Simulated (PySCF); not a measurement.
## Magnetic susceptibility: SMILES C/C(=C\[O][GeH3])CN, C$_{4}$H$_{11}$GeNO

Geometry:
| atom | x (Å) | y (Å) | z (Å) |
| --- | --- | --- | --- |
| C1 | -0.092 | -1.489 | -0.659 |
| C2 | -0.518 | -0.113 | -0.237 |
| C3 | 0.328 | 0.818 | 0.186 |
| O4 | 1.679 | 0.733 | 0.318 |
| Ge5 | 2.988 | -0.131 | -0.443 |
| C6 | -2.002 | 0.161 | -0.281 |
| N7 | -2.318 | 1.570 | -0.117 |
| H8 | -0.928 | -2.037 | -1.087 |
| H9 | 0.706 | -1.442 | -1.405 |
| H10 | 0.284 | -2.050 | 0.198 |
| H11 | -0.044 | 1.778 | 0.518 |
| H12 | 4.130 | 0.577 | 0.203 |
| H13 | 2.970 | -1.600 | -0.117 |
| H14 | 2.964 | 0.073 | -1.936 |
| H15 | -2.399 | -0.260 | -1.225 |
| H16 | -2.485 | -0.381 | 0.541 |
| H17 | -1.947 | 2.102 | -0.897 |
| H18 | -3.324 | 1.698 | -0.103 |

Method used: GIAO OLYP/pcSseg-1 magnetisability, non-relativistic, IEF-PCM dichloromethane (PySCF 2.14.0). Geometry: GFN2-xTB.

The calculation is non-relativistic, which matters for the atoms heavier than Zn.

(1) What are the magnetisability and the molar susceptibility?

(2) Split it along the inertial axes a, b, c into diamagnetic and paramagnetic parts about the centre of mass, with the quadrupole moment.

Answers

(1) Isotropic -1322 × 10⁻³⁰ J/T², or -79.6 × 10⁻⁶ cm³/mol; principal values -1399, -1335, -1233 × 10⁻³⁰ J/T², anisotropy 145 × 10⁻³⁰ J/T² (root of half the summed squared differences of the principal values). The susceptibility is in cgs units.

(2) 
```tsv
axis	χ (10⁻⁶ cm³/mol)	diamagnetic (10⁻⁶ cm³/mol)	paramagnetic (10⁻⁶ cm³/mol)	summed x² of all electrons (Å²)	quadrupole Θ (D Å)
a	-78.9	-397.9	319.0	378.3	+11.32
b	-79.0	-1697.6	1618.6	71.9	-6.39
c	-81.0	-1910.1	1829.1	21.8	-4.94
```
Anisotropies 2χaa − χbb − χcc = +2.3 and 2χbb − χaa − χcc = +1.9 × 10⁻⁶ cm³/mol. Θ is traceless in Buckingham's convention.

Timing: the PySCF run behind this (18 atoms in its input) took 34 s (wall time) on one thread of Arm Neoverse V1, with a peak memory of 0.97 GiB. The host was shared, so the time is rough.
